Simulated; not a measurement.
Consider the redistribution: `CB1O[SiH2]1` + `[NH2][Cd][SH]` → `B1O[SiH2]1` + `C[S][Cd][NH2]`.

Gas-phase electronic energies from the program, PBE0-D4/def2-TZVP geometries. CCSD(T)/CBS is the MP2 limit (def2-TZVPP, def2-QZVPP) plus CCSD(T) − MP2 in def2-TZVPP, frozen cores. DFT in def2-TZVPP. HSE06 is defined as in plane-wave codes. def2 core potentials past Kr. For Cd outer-core shells are correlated without core-valence functions, which leaves a few kJ/mol of doubt a bond. One conformer a species, not always the lowest.

`CB1O[SiH2]1`:

```xyz
9

C    -0.272    0.721    1.442
B    -0.103    0.059    0.056
O    -0.928   -0.129   -0.991
Si    0.594   -0.842   -1.476
H    -1.279    1.118    1.590
H     0.452    1.532    1.564
H    -0.054   -0.002    2.234
H     0.445   -2.293   -1.743
H     1.146   -0.164   -2.675
```

`[NH2][Cd][SH]`:

```xyz
6

N    -1.370    0.132   -1.014
Cd    0.040    0.133    0.421
S     1.517    0.236    2.218
H    -1.611   -0.801   -1.328
H    -1.093    0.653   -1.837
H     2.517   -0.353    1.540
```

`B1O[SiH2]1`:

```xyz
6

B     0.556    0.842   -0.557
O    -0.243    0.983    0.509
Si   -0.230   -0.733    0.154
H     1.166    1.639   -1.195
H    -1.585   -1.221   -0.193
H     0.335   -1.511    1.282
```

`C[S][Cd][NH2]`:

Cartesian coordinates in Å:
```
C -2.000 -0.258 -0.855
S -1.345 -0.967 0.691
Cd 0.832 -0.147 0.763
N 2.691 0.624 0.710
H -2.011 0.831 -0.832
H -1.447 -0.603 -1.728
H -3.029 -0.610 -0.940
H 3.413 -0.087 0.686
H 2.895 1.217 1.506
```

```tsv
level	ΔE (kJ/mol)
r2SCAN-D4	89.3
HSE06-D4	88.0
ωB97X-V	85.0
PBE	86.2
MP2/def2-SVP	91.6
HF/def2-QZVPP	87.4
SCS-MP2/def2-QZVPP	82.0
MP2/CBS(def2)	84.1
```

Q: What does CCSD(T)/CBS give? (Estimate.)

A: The calculation gave: +84.9 kJ/mol. The listed levels differ from it by 4.4, 3.1, 0.1, 1.3, 6.7, 2.5, -2.9, -0.8 kJ/mol.

Largest T1 diagnostic among the species: 0.017.

From BLYP to BHLYP (50 % exact exchange), in def2-TZVPP and without D4, ΔE moves by +5.3 kJ/mol. Leaving LDA and LC-ωPBE aside and taking each functional with its dispersion term where it has one, the values, not all of them listed here, spread over 14.8 kJ/mol, from BLYP-D4 to B97M-V. LDA lies +7.2 kJ/mol from PBE without D4. At CCSD(T), def2-SVP lies +5.4 kJ/mol from the extrapolated value and def2-TZVPP +2.0 kJ/mol.

CCSD(T)/CBS has its own doubt, a few kJ/mol and more with outer-core shells, so smaller differences from it don't rank the levels.

Wall times of runs on species here (6 to 9 atoms): BLYP-D4/def2-TZVPP single point (4 runs), 1.1 to 1.9 s each; PBE0-D4/def2-TZVPP single point (4 runs), 1.2 to 2.8 s each; r2SCAN-D4/def2-TZVPP single point (4 runs), 2.5 to 4.9 s each; B97M-V/def2-TZVPP single point (4 runs), 4.3 to 9.5 s each; PBE0-D4/def2-TZVP relaxation (4 runs), 12 to 53 s each; PBE0-D4/def2-TZVP vibrational analysis (4 runs), 31 to 95 s each. They ran on 2 to 4 threads of Arm Neoverse V1 or Arm Neoverse V2. The hosts were shared with other jobs. The program was a development build.
